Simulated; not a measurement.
`[OH][Ge]([Cl])[Cl]` radical. Charge 0, multiplicity 2.

**Question.** What are the harmonic wavenumbers in cm⁻¹ at PBE0-D4/def2-TZVP (finite differences of forces, unscaled)? (Best estimate.)

**Answer.** The calculation gave: 125, 158, 202, 259, 393, 425, 707, 899, 3858.

**Question.** Is this a minimum?

**Answer.** Yes, all 9 modes are real.

**Question.** Give the ideal-gas thermochemistry at 298.15 K and 1 bar (rigid rotor, harmonic oscillator; point group C1, symmetry number 1).

**Answer.** Zero-point energy 42.0 kJ/mol; H(298) − E = 60.1 kJ/mol; entropy 342.4 J/(mol·K), of which translation 172.2, rotation 115.5, vibration 48.9, electronic 5.8; G(298) − E = -42.0 kJ/mol.

Wall-clock time of a run on this molecule: PBE0-D4/def2-TZVP vibrational analysis, 73 s. It ran on 4 threads of Arm Neoverse V1. Shared host; development build.
